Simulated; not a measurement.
The numbers below are computed, except where a source is named.
Species: the lawrencium ion Lr101+. Configuration: [He]. Level of theory: scalar-relativistic Kohn-Sham, LB94 model potential, spin-polarised, spherical densities, finite nucleus; Fermi nuclear charge, rms radius 5.95 fm (estimated from 0.836 A^(1/3) + 0.57 fm) (a radial shooting solver on a logarithmic mesh with Libxc functionals).

Normalised radial functions P(r) = r R(r), r in bohr:

r,1s
0.001227,4.6296
0.001611,5.3367
0.002131,6.0958
0.002797,6.8214
0.003672,7.4707
0.004858,7.9657
0.006377,8.1657
0.008437,7.9610
0.01107,7.2781
0.01465,6.0754
0.01923,4.5536
0.02525,2.9483
0.0334,1.5410
0.04384,0.6344
0.05801,0.1794
0.07614,0.0336
0.1007,0.0033
0.1322,0.0002

1s: eigenvalue -170793 eV, 0 radial nodes, <r> = 0.0114 bohr, 90 % of the charge inside 0.0213 bohr.

The run behind this took 0.05 s on one thread (processor not recorded).
